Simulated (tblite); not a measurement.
C4H8Al2Cl2.
SMILES with atom numbers: `[CH3:1][C:2]#[C:3][Al-:4]1([CH3:5])[Cl+:6][AlH2-:7][Cl+:8]1` (hydrogens: H9, H10, H11 on C1; H12, H13, H14 on C5; H15, H16 on Al7)

Structure used (GFN2-xTB), in Å, numbered top down from 1:
```
atom  x, y, z in Å
C1    -3.6059   -1.0527   -0.1552
C2    -2.2887   -0.4776    0.0107
C3    -1.1817    0.0030    0.1511
Al4    0.5867    0.7564    0.3591
C5     1.4080    2.5365    0.6569
Cl6    1.7587   -0.2315   -1.2934
Al7    2.6410   -1.6263    0.1110
Cl8    1.5769   -0.7104    1.7625
H9    -3.5251   -2.0655   -0.5503
H10   -4.1213   -1.0887    0.8048
H11   -4.1926   -0.4489   -0.8480
H12    2.3875    2.5156    1.1503
H13    1.5521    3.0844   -0.2814
H14    0.7620    3.1677    1.2742
H15    2.0889   -3.0435   -0.1500
H16    4.1459   -1.3094    0.2538
```

Computed values, GFN2-xTB/tblite, gas phase, harmonic and unscaled. Errors from tens to a few hundred cm⁻¹ against measured bands are possible. Modes of hydrogen on aluminium can be 10 to 20 % off. The optimisation stopped once no atom felt more than 0.01 eV/Å.

Lowest wavenumbers of the output (negative numbers stand for imaginary wavenumbers):
```
mode    cm-1
  1     -32.3
  2     -11.3
  3      38.2
  4      50.6
  5      67.5
  6     107.5
  7     127.4
  8     158.0
  9     189.4
 10     210.9
```

**Question.** Is this structure a minimum?

**Answer.** Not by this Hessian. 1 mode is imaginary beyond 20i (32i cm⁻¹), and 1 more slightly so (11.3i). The curvature is small, so loose convergence or finite differences may be the whole cause.

**Question.** Which atoms move in the imaginary modes?

**Answer.** 32i: H12 (methyl hydrogen) 35 %, H14 (methyl hydrogen) 35 %, H13 (methyl hydrogen) 24 %; 11i: H11 (methyl hydrogen) 33 %, H10 (methyl hydrogen) 33 %, H9 (methyl hydrogen) 33 %. These are shares of the mass-weighted motion.

**Question.** What is the remedy?

**Answer.** Step along such a mode in both directions, optimise again with tighter thresholds and repeat the frequencies. The zero-point energy of this point (60.8 kcal/mol) counts the 40 real modes alone, and thermal corrections from it aren't those of a minimum.

The GFN2-xTB harmonic vibrations run behind this (16 atoms in its input) took 1.5 s (wall time) on one thread of Arm Neoverse N1, with a peak memory of 0.18 GiB. The host was shared with other jobs.
